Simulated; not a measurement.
Species: the fluorine ion F3+. Configuration: [He] 2s2 2p2.

Calculated with a radial shooting solver on a logarithmic mesh with Libxc functionals: non-relativistic Kohn-Sham, OLYP, spin-polarised, spherical densities, point nucleus; open shells are filled with parallel spins first.

Energy parts (eV):
part                     energy
total                 -2598.516
kinetic                2594.499
electron-nucleus      -5810.557
Hartree                 851.155
exchange-correlation   -233.614

Orbitals (lengths in bohr, moments of r in powers of bohr; r(max) is where P^2 peaks; r(90%) holds 90 % of the orbital's charge):
| orbital | occ. | eigenvalue (eV) | r(90%) | r(max) |
|---|---|---|---|---|
| 1s up | 1 | -741.3168 | 0.316 | 0.1147 |
| 1s down | 1 | -739.4863 | 0.314 | 0.1145 |
| 2s up | 1 | -93.7419 | 1.35 | 0.7144 |
| 2s down | 1 | -87.6298 | 1.39 | 0.7261 |
| 2p up | 2 | -75.3404 | 1.35 | 0.6212 |
| 2p down | 0 | -68.6450 | 1.42 | 0.6425 |
| 3s up | 0 | -27.9761 | 3.54 | 2.263 |

The highest occupied level is 2p up at -75.340 eV. The spin density at the nucleus is 0.037 e/bohr^3 (1s -1.094, 2s 1.131), a Fermi contact field of 1.96 T. Summed over all electrons, <r^2> = 3.569 bohr^2, which gives a Langevin (diamagnetic) susceptibility term of -2.83 x 10^-6 cm^3/mol. For comparison, the ionisation energy in NIST's Atomic Spectra Database is 87.18 eV (semi-empirical). In exact Kohn-Sham theory the highest level is minus the ionisation energy, but local and semilocal functionals leave it too shallow, through self-interaction and a potential that decays too fast; potentials with the right tail come closer.

The calculation behind this took 0.08 s of wall time on one thread of AMD EPYC 7R43. The host was shared, so the time is rough.
